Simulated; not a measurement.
Results of a calculation; reference values are marked as such.
The vanadium ion V+, configuration [Ar] 3d4 (the NIST ground configuration). Level of theory: Dirac Kohn-Sham, PBE, spin-unpolarised, spherical densities, point nucleus; open shells fill j = l - 1/2 first (a radial shooting solver on a logarithmic mesh with Libxc functionals).

Normalised radial functions P(r) = r R(r) (large component), r in bohr:

r	3p1/2
0.002864	0.0015
0.003281	0.0019
0.003729	0.0023
0.004273	0.0030
0.004895	0.0038
0.005608	0.0048
0.006425	0.0061
0.007361	0.0078
0.008367	0.0098
0.009585	0.0125
0.01098	0.0159
0.01258	0.0203
0.01441	0.0258
0.01651	0.0328
0.01877	0.0409
0.0215	0.0516
0.02464	0.0649
0.02823	0.0813
0.03234	0.1012
0.03705	0.1253
0.04245	0.1539
0.04824	0.1853
0.05527	0.2237
0.06332	0.2670
0.07255	0.3146
0.08312	0.3651
0.09523	0.4162
0.1082	0.4621
0.124	0.5041
0.1421	0.5339
0.1628	0.5448
0.1865	0.5298
0.2136	0.4822
0.2428	0.4027
0.2782	0.2789
0.3187	0.1156
0.3651	-0.0808
0.4183	-0.2986
0.4793	-0.5209
0.5447	-0.7165
0.6241	-0.8899
0.715	-1.0089
0.8191	-1.0606
0.9385	-1.0420
1.075	-0.9607
1.232	-0.8326
1.4	-0.6877
1.604	-0.5277
1.838	-0.3789
2.105	-0.2533
2.412	-0.1566
2.763	-0.0887
3.141	-0.0475
3.598	-0.0220
4.123	-0.0090
4.723	-0.0032
5.411	-0.0009
6.2	-0.0002
7.046	-0.0001
8.073	0.0000
9.249	0.0000
10.6	0.0000

3p1/2: eigenvalue -47.675 eV, 1 radial node at r = 0.346 bohr, <r> = 1.02 bohr, 90 % of the charge inside 1.58 bohr.

The calculation behind this took 0.16 s of wall time on one thread (processor not recorded).
